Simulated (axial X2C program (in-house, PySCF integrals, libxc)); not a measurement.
## Spin–orbit effects down a group: molecules with Li (ions), HF

Computed with an in-house all-electron X2C program for linear molecules (integrals from PySCF), spin-free (one-electron X2C) or two-component (2c: spin–orbit coupling with atomic mean-field Coulomb and Gaunt terms, which also bring small scalar terms), in Dyall basis sets with cores contracted in-house; open shells are unrestricted.

Basis sets: Cs dyall-cv3z, Fr dyall-cv3z, H dyall-v3z, K dyall-cv3z, Li dyall-cv3z, Na dyall-cv3z, Rb dyall-cv3z.

```json
{"molecule": "LiH⁺", "spin-free state": "M_S = 1/2, Λ = 0", "Re (Å)": "2.219", "ωe (cm⁻¹)": "422.4", "De (eV)": "0.13", "2c state": "Ω = 1/2", "Re 2c (Å)": "2.219", "ωe 2c (cm⁻¹)": "422.4", "De 2c (eV)": "0.13"}
{"molecule": "LiNa⁺", "spin-free state": "?", "Re (Å)": "?", "ωe (cm⁻¹)": "?", "De (eV)": "?", "2c state": "?", "Re 2c (Å)": "?", "ωe 2c (cm⁻¹)": "?", "De 2c (eV)": "?"}
{"molecule": "LiK⁺", "spin-free state": "M_S = 1/2, Λ = 0", "Re (Å)": "4.010", "ωe (cm⁻¹)": "142.9", "De (eV)": "0.50", "2c state": "Ω = 1/2", "Re 2c (Å)": "4.010", "ωe 2c (cm⁻¹)": "142.9", "De 2c (eV)": "0.50"}
{"molecule": "LiRb⁺", "spin-free state": "M_S = 1/2, Λ = 0", "Re (Å)": "4.221", "ωe (cm⁻¹)": "126.3", "De (eV)": "0.41", "2c state": "Ω = 1/2", "Re 2c (Å)": "4.221", "ωe 2c (cm⁻¹)": "126.3", "De 2c (eV)": "0.41"}
{"molecule": "LiCs⁺", "spin-free state": "M_S = 1/2, Λ = 0", "Re (Å)": "4.503", "ωe (cm⁻¹)": "111.2", "De (eV)": "0.32", "2c state": "Ω = 1/2", "Re 2c (Å)": "4.502", "ωe 2c (cm⁻¹)": "111.3", "De 2c (eV)": "0.32"}
{"molecule": "LiFr⁺", "spin-free state": "M_S = 1/2, Λ = 0", "Re (Å)": "4.552", "ωe (cm⁻¹)": "108.7", "De (eV)": "0.31", "2c state": "Ω = 1/2", "Re 2c (Å)": "4.537", "ωe 2c (cm⁻¹)": "109.4", "De 2c (eV)": "0.31"}
```

Question: Estimate the 2c Re and ωe of LiNa⁺ as the mean of its neighbours in the table.

Answer: Re ≈ 3.114 Å, ωe ≈ 282.6 cm⁻¹. The HF runs give the row below, so the estimate misses by -0.326 Å and 96.2 cm⁻¹.

```json
{"molecule": "LiNa⁺", "spin-free state": "M_S = 1/2, Λ = 0", "Re (Å)": "3.440", "ωe (cm⁻¹)": "186.4", "De (eV)": "0.93", "2c state": "Ω = 1/2", "Re 2c (Å)": "3.440", "ωe 2c (cm⁻¹)": "186.4", "De 2c (eV)": "0.93"}
```

Fragments in 2c: Li+ + H, Na+ + Li, K+ + Li, Rb+ + Li, Cs+ + Li, Fr+ + Li. Each entry is the lowest single determinant of a limited PBE0 search at one distance. De goes to single-determinant-based atoms at the same level (for ions the charge split of lowest energy) and is withheld (n/a) where an atom does not fit its ground term or J level. Main or longest-lived isotopes.

Cost: 12 timed runs behind this (inputs of 2 atoms) took 0.15 to 8.4 s of wall time each (median 1.3 s), on one thread of AMD EPYC 9R45 (Zen 5) or Arm Neoverse V1 (where recorded). Some hosts were shared, so the times are rough.
